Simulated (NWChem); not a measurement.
|  | SMILES | formula | geometry optimised at |
|---|---|---|---|
| A | [Br][Cs] | CsBr | PBE0-D3(BJ)/def2-TZVP |
| B | [Pb]=[S] | PbS, singlet | PBE0-D3(BJ)/def2-TZVP |
| C | [Cl][Hg][Cl] | HgCl2 | PBE0/def2-SVP |
| D | [O]=[Pb] | PbO, singlet | PBE0-D3(BJ)/def2-TZVP |

Task: Rank by dipole moment, lowest first, as NWChem gives it at CAM-B3LYP/def2-SVP; def2 core potentials past Kr.

Result: C (0.00 D), B (3.75 D), D (4.33 D), A (10.78 D)
